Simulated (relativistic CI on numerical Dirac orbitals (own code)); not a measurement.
## Calculated levels, Cn⁴¹⁺

These numbers are calculated, not measured: Dirac-Coulomb-Breit CI, separate exchange-only KLI orbitals for each configuration, model QED, unscaled Slater integrals (own radial code, finite nucleus).

CI space (outside the closed core [Kr] 4d10 4f14): 5s²5p⁶5d³, 5s²5p⁶5d²5f, 5s²5p⁵5d⁴, 5s²5p⁶5d²5g, 5s²5p⁶5d²6s, 5s5p⁶5d⁴, 5s²5p⁶5d5f6s, 5s²5p⁶5d²6p, 5s5p⁶5d³5f, 5s²5p⁶5d5f5g, 5s²5p⁶5d5f², 5s²5p⁶5f³, 5s²5p⁶5f²5g, 5s²5p⁶5f²6s, 5s²5p⁶5f²6p, 5s²5p⁶5d5g², 5s²5p⁶5f5g², 5s²5p⁶5g³, 5s²5p⁶5g²6s, 5s²5p⁶5g²6p, 5s²5p⁶5d6s², 5s²5p⁶5f6s², 5s²5p⁶5g6s², 5s²5p⁶6s²6p, 5s²5p⁶5d5f6p, 5s²5p⁶5f5g6p, 5s²5p⁶5f6s6p, 5s²5p⁶5f6p², 5p⁶5d⁵, 5p⁵5d⁶. Double excitations out of closed p, d and f shells are left out; levels of such configurations are missing from the list, as are those of other unlisted configurations, and high levels can miss mixing partners. These lack a partner that the ground configuration has and come out too high: 5s5p⁶5d³5f.

The lowest level is 5s²5p⁶5d³ ²D3/2, with 42 % of that term; Hund's rules for 5s²5p⁶5d³ give ⁴F with J = 3/2, of which the calculation keeps J, while another term leads.

```
No.  Configuration  Term     J  E (cm⁻¹)    %  Lifetime (s)          jj configuration (%)
  1      5s²5p⁶5d³    ²D   3/2         0   42                                5d3/2^3 (99)
  2      5s²5p⁶5d³    ⁴F   5/2    303080   79      1.66e-06           5d3/2^2 5d5/2 (100)
  3      5s²5p⁶5d³    ⁴P   3/2    316741   38      2.14e-06            5d3/2^2 5d5/2 (99)
  4      5s²5p⁶5d³    ⁴P   1/2    331639   56      5.63e-06           5d3/2^2 5d5/2 (100)
  5      5s²5p⁶5d³    ²G   7/2    333726   50      4.35e-04            5d3/2^2 5d5/2 (99)
  6      5s²5p⁶5d³    ²H   9/2    334003   49                         5d3/2^2 5d5/2 (100)
  7      5s²5p⁶5d³    ²D   5/2    396270   50      2.28e-05            5d3/2^2 5d5/2 (99)
  8      5s²5p⁶5d³    ⁴F   7/2    629744   72      9.75e-07            5d3/2 5d5/2^2 (99)
  9      5s²5p⁶5d³    ⁴F   9/2    645739   48      1.65e-06            5d3/2 5d5/2^2 (99)
 10      5s²5p⁶5d³    ⁴P   3/2    653296   40      8.92e-07           5d3/2 5d5/2^2 (100)
 11      5s²5p⁶5d³    ²P   1/2    661527   56      1.31e-06           5d3/2 5d5/2^2 (100)
 12      5s²5p⁶5d³    ⁴P   5/2    663356   48      1.53e-06            5d3/2 5d5/2^2 (99)
 13      5s²5p⁶5d³    ²H  11/2    672958  100      4.28e-06           5d3/2 5d5/2^2 (100)
 14      5s²5p⁶5d³    ²F   5/2    691432   44      2.66e-06            5d3/2 5d5/2^2 (99)
 15      5s²5p⁶5d³    ²F   7/2    692086   74      3.37e-06            5d3/2 5d5/2^2 (99)
 16      5s²5p⁶5d³    ²D   3/2    743650   84      1.99e-06            5d3/2 5d5/2^2 (99)
 17      5s²5p⁶5d³    ²G   9/2    971131   47      8.61e-07                  5d5/2^3 (99)
 18      5s²5p⁶5d³    ²P   3/2   1002457   45      8.33e-07                  5d5/2^3 (99)
 19      5s²5p⁶5d³    ²D   5/2   1028865   57      7.45e-07                  5d5/2^3 (99)
 20     5p⁵5d⁴(3P)   ⁴P°   3/2   1343014   20      5.37e-11          5p3/2^3 5d3/2^4 (97)
 21     5p⁵5d⁴(3P)   ⁴D°   5/2   1620036   27      5.57e-11    5p3/2^3 5d3/2^3 5d5/2 (97)
 22     5p⁵5d⁴(5D)   ⁴P°   1/2   1647120   27      3.25e-11    5p3/2^3 5d3/2^3 5d5/2 (98)
 23     5p⁵5d⁴(3P)   ⁴D°   7/2   1650427   24      5.91e-11    5p3/2^3 5d3/2^3 5d5/2 (96)
 24     5p⁵5d⁴(3P)   ²D°   3/2   1651971   26      6.18e-11    5p3/2^3 5d3/2^3 5d5/2 (98)
 25     5p⁵5d⁴(3F)   ⁴F°   9/2   1652339   28      6.75e-11    5p3/2^3 5d3/2^3 5d5/2 (97)
 26     5p⁵5d⁴(3F)   ⁴G°  11/2   1670719   31      1.31e-10    5p3/2^3 5d3/2^3 5d5/2 (98)
 27     5p⁵5d⁴(1G)   ²G°   7/2   1675052   22      4.35e-11    5p3/2^3 5d3/2^3 5d5/2 (96)
 28     5p⁵5d⁴(1G)   ²F°   5/2   1690061   23      5.33e-11    5p3/2^3 5d3/2^3 5d5/2 (97)
 29     5p⁵5d⁴(3F)   ⁴D°   3/2   1702065   22      4.13e-11    5p3/2^3 5d3/2^3 5d5/2 (94)
 30     5p⁵5d⁴(3F)   ⁴D°   5/2   1711833   24      4.51e-11    5p3/2^3 5d3/2^3 5d5/2 (96)
 31     5p⁵5d⁴(3F)   ²G°   9/2   1724151   32      1.29e-10    5p3/2^3 5d3/2^3 5d5/2 (98)
 32     5p⁵5d⁴(3D)   ²F°   7/2   1732090   24      8.41e-11    5p3/2^3 5d3/2^3 5d5/2 (97)
 33     5p⁵5d⁴(1G)   ²F°   5/2   1758625   32      2.06e-12    5p3/2^3 5d3/2^3 5d5/2 (79)
 34     5p⁵5d⁴(1F)   ²D°   3/2   1790586   33      1.35e-12    5p3/2^3 5d3/2^3 5d5/2 (77)
 35     5p⁵5d⁴(5D)   ⁴D°   1/2   1793184   33      8.76e-13    5p3/2^3 5d3/2^3 5d5/2 (85)
 36     5p⁵5d⁴(5D)   ⁶D°   7/2   1929591   31      4.79e-11  5p3/2^3 5d3/2^2 5d5/2^2 (94)
 37     5p⁵5d⁴(5D)   ⁶D°   9/2   1935289   28      1.02e-10  5p3/2^3 5d3/2^2 5d5/2^2 (96)
 38     5p⁵5d⁴(5D)   ⁶D°   3/2   1946978   22      3.23e-11  5p3/2^3 5d3/2^2 5d5/2^2 (94)
 39     5p⁵5d⁴(5D)   ⁴P°   1/2   1950814   33      7.74e-11  5p3/2^3 5d3/2^2 5d5/2^2 (99)
 40     5p⁵5d⁴(3F)   ⁴G°  11/2   1956962   33      1.29e-10  5p3/2^3 5d3/2^2 5d5/2^2 (98)
 41      5d²(3F)5f   ⁴H°   7/2   1962711   41      1.81e-10            5d3/2^2 5f5/2 (91)
 42     5p⁵5d⁴(5D)   ⁴F°   5/2   1962920   24      6.76e-11  5p3/2^3 5d3/2^2 5d5/2^2 (96)
 43     5p⁵5d⁴(3D)   ⁴D°   7/2   1965784   29      4.36e-11  5p3/2^3 5d3/2^2 5d5/2^2 (91)
 44      5d²(3F)5f   ⁴I°   9/2   1968224   52      2.37e-10            5d3/2^2 5f5/2 (91)
 45     5p⁵5d⁴(3F)   ⁴D°   5/2   1972089   36      2.60e-11  5p3/2^3 5d3/2^2 5d5/2^2 (85)
```

Energies count from the lowest computed level; ° marks odd parity; lifetimes are radiative, by E1, M1, E2, M2, E3 decay to levels of this space only; some are left blank where a channel outside the calculation adds to the decay or the decay crosses a small, uncertain gap. Percentages are summed over parent terms; the parents shown are those of the largest component, closed shells are left out there. Filled j subshells are mostly left out of the jj labels.

The mean weight of the leading LS term, summed over parents, in these 45 levels is 41 %, and that of the leading jj configuration (from the same eigenvectors) 96 %, so jj coupling describes them better and the LS labels are nominal.

At this charge energies of transitions that change n are usually good to better than 1 %, and those within a shell (Δn = 0) to a few per cent.

LS names give the leading component of a level, which can be under half, so a name can repeat, a term be missing and a line seem to break the LS rules.

Run time: the calculation behind this took 3.5 s of wall time on one thread of Arm Neoverse V1. The host was shared with other jobs, which can slow a run.
